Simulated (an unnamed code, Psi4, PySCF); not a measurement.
Species: F3, charge -1, multiplicity 1. SMILES: [F-].[F].[F]
Geometry: optimised at B3LYP-D3(BJ)/def2-TZVP (unnamed code).

Quantity: vertical triplet-singlet gap, E(triplet) - E(singlet), in eV. Terms: valence correlation only; 6-311+G** with 5d; non-relativistic; no dispersion term unless named; each state is the SCF solution reached for its charge and spin; open shells spin-unrestricted; 6-31G* and kin with 6d, 5d where marked; spin-orbit terms left out. First-principles rows: single points at B3LYP-D3(BJ) geometries (unnamed code). Sets without +, aug- or the D of def2-TZVPD hold no diffuse functions, which anions need. The Hartree-Fock reference of [F-].[F].[F] is unstable towards a lower, spin-broken solution. Levels can end on unlike triplets.

```csv
level,program,"vertical triplet-singlet gap, E(triplet) - E(singlet) (eV)"
HF/6-31G*,unnamed code,-1.26
HF/6-311+G**,unnamed code,-1.36
PBE/6-31G*,unnamed code,2.11
PBE/6-311+G**,unnamed code,1.92
B3LYP/STO-3G,unnamed code,1.76
B3LYP/3-21G,unnamed code,1.87
B3LYP/6-31G*,unnamed code,1.73
B3LYP/6-311+G**,unnamed code,1.64
M06-2X/6-31G* (5d),PySCF,2.29
wB97X-D/6-31G*,Psi4,2.19
MP2/6-31G*,unnamed code,2.17
MP2/6-311+G**,unnamed code,2.21
B3LYP/def2-TZVPD,unnamed code,1.65
PBE0/def2-TZVPD,unnamed code,1.46
wB97X-V/def2-TZVPD,unnamed code,1.42
```

No value to compare with is used here. The 12 habitual levels span -1.36 (HF/6-311+G**) to 2.29 eV (M06-2X/6-31G* (5d)); wB97X-V/def2-TZVPD gives 1.42.

The levels are drawn from those run, B3LYP/6-31G* more often than the rest, none by its result; left out are runs that failed, that the program found above a lower state of the same kind, or whose <S^2> lies over 0.5 above the pure value. A level that turns the sign of the gap may have ended on another state.
